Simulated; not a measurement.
Values are calculated unless marked as measured or tabulated.
Species: No2+. Configuration: [Rn] 5f14. Code: a radial shooting solver on a logarithmic mesh with Libxc functionals. Model: Dirac Kohn-Sham, PBE, spin-unpolarised, spherical densities, point nucleus.

Normalised radial functions P(r) = r R(r) (large component), r in bohr:

```
   r/bohr * 5d3/2, o 6p1/2, + 5f7/2 (the largest magnitude, 1.35, reaches the edge; | marks zero, & curves that meet)
 0.001185                             &
 0.001593                             &o
 0.002142                             &o
  0.00288                             &o
 0.003872                             &o
 0.005205                             & o
 0.006943                             & o
 0.009334                             &  o
  0.01255                             +* o
  0.01687                             +*  o
  0.02268                             +  *o
   0.0305                             +  o *
  0.04068                             |&     *
  0.05469                          o  |+        *
  0.07353                        o    |  +        *
  0.09886                        o    |    +   *
   0.1329                             &       +
   0.1787                  *          |     o    +
   0.2383             *               |     o   +
   0.3204                       *   o |   +
   0.4308                  o   +      |            *
   0.5792            +          o     |                          *
   0.7787        +                    |        o               *
    1.039          +                  |             *    o
    1.396                +            |    *             o
    1.877                     +       |*          o
    2.524                         +   *    o
    3.394                           + *o
    4.563                            +&
```

5d3/2: eigenvalue -170.51 eV, 2 radial nodes at r = 0.133, 0.355 bohr, <r> = 0.701 bohr, 90 % of the charge inside 1.02 bohr. 6p1/2: eigenvalue -53.771 eV, 4 radial nodes at r = 0.0434, 0.130, 0.300, 0.662 bohr, <r> = 1.35 bohr, 90 % of the charge inside 1.95 bohr. 5f7/2: eigenvalue -19.656 eV, 1 radial node at r = 0.360 bohr, <r> = 1.07 bohr, 90 % of the charge inside 1.74 bohr.

Run time: the calculation behind this took 0.3 s on one thread (processor not recorded).
